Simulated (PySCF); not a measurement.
**Ionisation energy of Es⁵⁶⁺ by level of theory**

Es⁵⁶⁺ [Kr] 4d7 (4F) → Es⁵⁷⁺ [Kr] 4d6 (5D), as a difference of total energies. Calculation: PySCF 2.14, in an uncontracted even-tempered set (18 s from 8 bohr⁻², ratio 2.5; 14 p from 10 bohr⁻², ratio 2.5; 8 d from 10 bohr⁻², ratio 2.5; 4 f from 48 bohr⁻², ratio 2.7; 3 g from 72 bohr⁻², ratio 2.7); the spin-free X2C one-electron Hamiltonian (Gaussian nucleus). The calculations carry no spin-orbit coupling.

```csv
method,ionisation energy (eV)
UHF,3562.3
B3LYP,3564.6
MN15,3562.7
```

Spin-orbit coupling is strong in these open shells (close to jj coupling). The scalar numbers leave it out and a first-order estimate fails, so it can dominate the gap to the real levels.

Breit and QED terms and the two-electron picture change are absent.

For comparison: 3535 ± 5 eV (theoretical estimate listed by NIST; NIST Atomic Spectra Database, ionization energies).
